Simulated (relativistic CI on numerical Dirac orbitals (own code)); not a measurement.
## One change at a time: Cn100+

Base calculation: Dirac-Coulomb-Breit CI, separate exchange-only KLI orbitals for each configuration, a model potential for QED, unscaled Slater integrals.

CI space (outside the closed core [Ne]): 3s2, 3s 3p, 3p2, 3s 3d, 3d2, 3p 3d, 3p 4s, 3s 4s, 3d 4s, 3s 4p, 3s 4d, 3s 4f, 3s 5s, 3s 5p, 4s2, 3s 5d, 3s 5f, 3s 5g, 3s 6s, 3s 6p, 3s 6d. Levels of other configurations are missing.

Variants: (1) P86 correlation estimate; (2) non-relativistic limit. Shifts of the energy above 3s2 1S_0, in eV, for the lowest level and the first level of each name with at least 55 % of one term (blank where a level changes its place among those of its configuration and J or its character, or is not in the variant):

```csv
Level,Base,Δ(1),Δ(2)
3s2 1S_0,0.00,0.00,0.00
3s 3p 3P°_0,268.99,+0.03,-87.46
3s 3p 3P°_1,298.29,+0.03,-116.76
3p2 3P_0,639.55,+0.07,-222.82
3s 3p 3P°_2,3325.77,+0.03,-3144.24
3s 3p 1P°_1,3388.58,+0.03,-3133.21
3p2 3P_1,3666.28,+0.07,-3249.56
3s 3d 3D_1,3685.75,+0.01,-3182.29
3p 3d 3F°_2,3969.91,+0.05,-3271.59
3s 3d 3D_3,4238.47,+0.01,-3735.00
3s 3d 1D_2,4267.82,+0.01,-3713.21
3p2 3P_2,6734.22,+0.07,-6317.49
3p2 1S_0,6768.89,+0.07,-6288.46
3p 3d 3P°_0,7074.16,+0.05,-6343.08
3d2 3F_2,7397.20,+0.01,-6380.69
3d2 3P_0,7445.71,+0.01,-6402.75
3p 3d 3F°_4,7590.74,+0.05,-6892.42
3p 3d 3D°_3,7638.38,+0.05,
3p 3d 1P°_1,7661.00,+0.05,-6871.97
3d2 3F_3,7944.06,+0.01,-6927.55
3d2 1G_4,7967.18,+0.01,
3d2 3P_1,7975.34,+0.01,-6932.38
```

At this charge energies of transitions that change n are usually good to better than 1 %, and those within a shell (Δn = 0) to a few per cent.

Ionisation energy from the two ground configurations alone: base 20116.9 eV.

LS names give the leading component of a level, which can be under half, so a name can repeat, a term be missing and a line seem to break the LS rules.

Timing: 3 timed runs behind this took 0.3 to 1.1 s of wall time each, on one thread (processor not recorded).
